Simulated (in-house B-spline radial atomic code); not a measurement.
Rn. Computed with a B-spline radial atomic code. Model: all-electron spherical atom, spin shells full or empty, radial basis limit, no spin-orbit coupling, Breit or QED, empty-state partial waves extrapolated as (l+1/2)^-4, RPA, G0W0 and static COHSEX of the highest shell as one setting changes (uncorrelated shells keep exact exchange).

Empty levels are discrete states of a finite basis, so the steps are uneven.

Without the two-electron picture change, core correlation of heavy ions comes too large.

Given: element Rn; charge 0; filled core Xe; hamiltonian one-electron scalar X2C; mean-field start Hartree-Fock; highest l of empty states 9; nuclear rms radius 5.6915 fm; lowest nl shells left uncorrelated 13; highest mean-field shell 6p; box radius 40 bohr.

Shell: 4f 7 7, 5d 5 5, 6s 1 1, 6p 3 3 (electrons up and down).

| highest empty level kept (hartree) | RPA correlation energy (hartree) | G0W0 level (eV) | G0W0 minus most complete (meV) | COHSEX level (eV) | linearised minus solved G0W0 (meV) |
| --- | --- | --- | --- | --- | --- |
| 1 | -0.098331 | -11.298 | 697.2 | -11.733 | -0.1 |
| 2 | -0.14828 | -11.529 | 466.5 | -12.27 | 0 |
| 3.5 | ? | ? | ? | ? | ? |
| 6 | -0.21082 | -11.882 | 113.5 | -13.11 | -0.1 |
| 10 | -0.22176 | -11.948 | 47.7 | -13.272 | -0.1 |
| 18 | -0.22843 | -11.987 | 8.1 | -13.363 | -0.2 |
| 30 | -0.2295 | -11.993 | 2.6 | -13.378 | -0.2 |
| 60 | ? | ? | ? | ? | ? |
| 120 | -0.22994 | -11.995 | 0.1 | -13.386 | -0.2 |
| 250 | -0.22995 | -11.995 | 0 | -13.387 | -0.2 |
| 600 | -0.22996 | -11.995 | 0 | -13.387 | -0.2 |
| 2000 | -0.22996 | -11.995 | 0 | -13.387 | -0.2 |

Question: What follows for highest empty level kept = 60?

Answer: RPA correlation energy -0.22984 hartree; G0W0 level -11.995 eV; G0W0 minus most complete 0.7 meV; COHSEX level -13.384 eV; linearised minus solved G0W0 -0.2 meV.

Question: What follows for highest empty level kept = 3.5?

Answer: RPA correlation energy -0.18838 hartree; G0W0 level -11.749 eV; G0W0 minus most complete 245.9 meV; COHSEX level -12.787 eV; linearised minus solved G0W0 0 meV.

Timing: 12 timed runs behind this took 0.6 to 0.7 s of wall time each (median 0.6 s), on one thread of Intel Xeon 6975P-C (Granite Rapids). The hosts were shared with other jobs.
